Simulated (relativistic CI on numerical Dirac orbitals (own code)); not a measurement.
# Energy levels of Pu⁸⁵⁺

These numbers are calculated, not measured: Dirac-Coulomb-Breit CI, orbitals from a KLI potential per configuration, QED by a radiative potential, unscaled Slater integrals (own radial code, finite nucleus).

Configurations in the expansion (outside the closed core 1s2): 2s²2p⁵, 2s2p⁶, 2s²2p⁴3s, 2s²2p⁴3p, 2p⁶3s, 2s²2p⁴3d, 2p⁶3p, 2p⁶3d, 2s2p⁵3s, 2s2p⁵3p, 2s2p⁵3d, 2s²2p⁴4s, 2s²2p⁴4p, 2s²2p⁴4d, 2s²2p⁴4f, 2s²2p³3s². Levels of other configurations are missing.

```csv
No.,Configuration,Term,J,E (10³ cm⁻¹),%,Next component (%),Landé g,jj configuration (%)
41,2s2p⁵3p,²D,3/2,152577,59,20 ⁴D,0.957,2s 2p3/2^3 3p1/2 (100)
42,2s²2p⁴3p,⁴D°,5/2,156627,54,32 ⁴P°,1.385,2p1/2 2p3/2^3 3p3/2 (100)
43,2s²2p⁴3p,²P°,1/2,156672,38,28 ⁴P°,1.517,2p1/2 2p3/2^3 3p3/2 (100)
44,2s²2p⁴3p,²D°,3/2,156690,54,22 ⁴P°,1.145,2p1/2 2p3/2^3 3p3/2 (100)
45,2s²2p⁴3p,²F°,7/2,156743,67,33 ⁴D°,1.188,2p1/2 2p3/2^3 3p3/2 (100)
46,2s²2p⁴3p,²P°,3/2,156841,37,28 ⁴S°,1.337,2p1/2 2p3/2^3 3p3/2 (100)
47,2s²2p⁴3p,²D°,5/2,156893,69,14 ²F°,1.155,2p1/2 2p3/2^3 3p3/2 (100)
48,2s²2p⁴3p,²P°,1/2,157532,87,8 ⁴D°,0.578,2p1/2 2p3/2^3 3p3/2 (100)
49,2s²2p⁴3d,⁴D,1/2,158170,81,16 ²P,0.155,2p1/2 2p3/2^3 3d3/2 (100)
50,2s²2p⁴3d,⁴F,3/2,158281,38,29 ⁴D,0.868,2p1/2 2p3/2^3 3d3/2 (100)
51,2s²2p⁴3d,⁴F,5/2,158314,57,22 ²F,0.993,2p1/2 2p3/2^3 3d3/2 (100)
52,2s²2p⁴3d,²G,7/2,158333,60,24 ²F,0.960,2p1/2 2p3/2^3 3d3/2 (100)
53,2s²2p⁴3d,²P,1/2,158538,36,35 ⁴P,1.661,2p1/2 2p3/2^3 3d3/2 (99)
54,2s²2p⁴3d,²F,5/2,158553,47,31 ²D,1.035,2p1/2 2p3/2^3 3d3/2 (99)
55,2s²2p⁴3d,²D,3/2,158607,36,31 ²P,1.157,2p1/2 2p3/2^3 3d3/2 (98)
56,2s²2p⁴4s,⁴P,5/2,158896,67,33 ²D,1.417,2p3/2^2 4s (99)
57,2s²2p⁴4s,²P,3/2,158950,55,32 ²D,1.137,2p3/2^2 4s (98)
58,2s²2p⁴4p,²D°,5/2,159570,37,26 ⁴D°,1.152,2p3/2^2 4p1/2 (100)
59,2s²2p⁴4p,⁴P°,3/2,159575,30,26 ²P°,1.405,2p3/2^2 4p1/2 (100)
60,2s²2p⁴4s,²S,1/2,159643,66,23 ⁴P,1.982,2p3/2^2 4s (100)
61,2s²2p⁴4p,²P°,1/2,160300,74,19 ⁴D°,0.647,2p3/2^2 4p1/2 (100)
62,2s²2p⁴3d,⁴D,7/2,160379,45,39 ⁴F,1.280,2p1/2 2p3/2^3 3d5/2 (99)
63,2s²2p⁴3d,²P,3/2,160528,47,21 ⁴P,1.289,2p1/2 2p3/2^3 3d5/2 (99)
64,2s²2p⁴3d,²G,9/2,160528,67,33 ⁴F,1.142,2p1/2 2p3/2^3 3d5/2 (100)
65,2s²2p⁴3d,²F,5/2,160534,46,26 ⁴P,1.129,2p1/2 2p3/2^3 3d5/2 (100)
66,2s²2p⁴3d,²D,5/2,160649,59,25 ⁴P,1.226,2p1/2 2p3/2^3 3d5/2 (99)
67,2s²2p⁴3d,²F,7/2,160709,73,14 ⁴F,1.119,2p1/2 2p3/2^3 3d5/2 (100)
68,2s²2p⁴3d,²D,3/2,160956,62,23 ²P,0.911,2p1/2 2p3/2^3 3d5/2 (99)
69,2s²2p⁴3d,²P,1/2,161003,59,36 ²S,1.214,2p1/2 2p3/2^3 3d5/2 (99)
70,2s2p⁵3p,⁴D,7/2,161582,99,1 2s²2p⁴3d ⁴D,1.379,2s 2p3/2^3 3p3/2 (99)
71,2s2p⁵3p,²P,3/2,161674,56,30 ⁴S,1.428,2s 2p3/2^3 3p3/2 (99)
72,2s2p⁵3p,⁴P,5/2,161752,57,39 ²D,1.382,2s 2p3/2^3 3p3/2 (99)
73,2s2p⁵3p,²P,1/2,162002,45,43 ²S,1.236,2s 2p3/2^3 3p3/2 (100)
74,2s2p⁵3p,²D,5/2,162624,70,20 ⁴D,1.238,2s 2p3/2^3 3p3/2 (100)
75,2s2p⁵3p,²P,3/2,162708,54,28 ²D,1.234,2s 2p3/2^3 3p3/2 (100)
76,2s2p⁵3p,²S,1/2,163055,57,22 ²P,1.751,2s 2p3/2^3 3p3/2 (99)
77,2s2p⁵3d,⁴P°,1/2,163130,85,12 ⁴D°,2.187,2s 2p3/2^3 3d3/2 (99)
78,2s2p⁵3d,²F°,7/2,163199,50,42 ⁴F°,1.156,2s 2p3/2^3 3d3/2 (99)
79,2s2p⁵3d,⁴P°,3/2,163223,46,40 ⁴D°,1.341,2s 2p3/2^3 3d3/2 (99)
80,2s2p⁵3d,⁴D°,5/2,163278,42,24 ⁴F°,1.187,2s 2p3/2^3 3d3/2 (99)
81,2s²2p⁴4p,⁴D°,7/2,163688,67,33 ²F°,1.295,2p3/2^2 4p3/2 (100)
82,2s²2p⁴4p,²D°,5/2,163691,51,39 ⁴P°,1.291,2p3/2^2 4p3/2 (100)
83,2s²2p⁴4p,²P°,1/2,163704,51,37 ²S°,1.236,2p3/2^2 4p3/2 (100)
84,2s²2p⁴4p,²P°,3/2,163902,52,25 ²D°,1.283,2p3/2^2 4p3/2 (99)
85,2s2p⁵3d,²P°,1/2,164166,70,26 ⁴D°,0.514,2s 2p3/2^3 3d3/2 (98)
86,2s2p⁵3d,²F°,5/2,164174,65,14 ⁴F°,0.928,2s 2p3/2^3 3d3/2 (98)
87,2s2p⁵3d,²D°,3/2,164242,55,15 ⁴F°,0.884,2s 2p3/2^3 3d3/2 (95)
88,2s²2p⁴4d,²F,7/2,164295,39,29 ²G,1.068,2p3/2^2 4d3/2 (100)
89,2s²2p⁴4d,⁴D,5/2,164303,30,29 ²F,1.108,2p3/2^2 4d3/2 (100)
90,2s²2p⁴4d,⁴D,3/2,164304,29,28 ²D,1.174,2p3/2^2 4d3/2 (100)
91,2s²2p⁴4d,⁴P,1/2,164319,53,24 ²P,1.722,2p3/2^2 4d3/2 (100)
92,2s²2p⁴4p,²P°,3/2,164466,67,10 ⁴D°,1.310,2p3/2^2 4p3/2 (98)
93,2s²2p⁴4d,²D,3/2,165028,73,15 ⁴F,0.796,2p3/2^2 4d3/2 (99)
94,2s²2p⁴4d,⁴F,9/2,165225,67,33 ²G,1.227,2p3/2^2 4d5/2 (100)
95,2s²2p⁴4d,²F,7/2,165227,50,40 ⁴D,1.223,2p3/2^2 4d5/2 (100)
96,2s2p⁵3d,⁴F°,9/2,165248,96,2 2s²2p⁴4f ⁴F°,1.287,2s 2p3/2^3 3d5/2 (96)
97,2s²2p⁴4d,²P,1/2,165287,65,21 ²S,1.114,2p3/2^2 4d5/2 (100)
98,2s²2p⁴4d,²D,5/2,165381,54,18 ⁴P,1.205,2p3/2^2 4d5/2 (100)
99,2s²2p⁴4d,²P,3/2,165386,48,31 ²D,1.194,2p3/2^2 4d5/2 (99)
100,2s2p⁵3d,⁴D°,7/2,165479,54,32 ²F°,1.269,2s 2p3/2^3 3d5/2 (94)
101,2s2p⁵3d,²D°,5/2,165488,43,29 ⁴P°,1.258,2s 2p3/2^3 3d5/2 (94)
102,2s²2p⁴4f,²G°,9/2,165550,41,31 ²H°,1.036,2p3/2^2 4f5/2 (99)
103,2s²2p⁴4f,²G°,7/2,165562,35,24 ⁴F°,1.028,2p3/2^2 4f5/2 (98)
104,2s²2p⁴4f,⁴F°,5/2,165584,32,31 ²F°,1.012,2p3/2^2 4f5/2 (94)
105,2s²2p⁴4f,⁴D°,3/2,165584,33,31 ²D°,0.919,2p3/2^2 4f5/2 (83)
106,2s²2p⁴4f,⁴D°,1/2,165587,63,31 ²P°,0.302,2p3/2^2 4f5/2 (93)
107,2s2p⁵3d,²D°,3/2,165672,37,27 ²P°,1.099,2s 2p3/2^3 3d5/2 (79)
108,2s2p⁵3d,²P°,1/2,165947,75,14 ⁴D°,0.732,2s 2p3/2^3 3d5/2 (95)
109,2s²2p⁴4f,²D°,3/2,165970,50,24 ²P°,1.045,2p3/2^2 4f7/2 (87)
110,2s²2p⁴4f,²D°,5/2,165974,41,29 ²F°,1.125,2p3/2^2 4f7/2 (90)
```

Energies count from the lowest computed level; ° marks odd parity. Filled j subshells are mostly left out of the jj labels.

The mean weight of the leading LS term, summed over parents, in these 70 levels is 55 %, and that of the leading jj configuration (from the same eigenvectors) 98 %, so the LS labels are nominal.

At this charge energies of transitions that change n are usually good to better than 1 %, and those within a shell (Δn = 0) to a few per cent.

LS names give the leading component of a level, which can be under half, so a name can repeat, a term be missing and a line seem to break the LS rules.

Cost: the calculation behind this took 1.7 s (wall time) on one thread (processor not recorded).
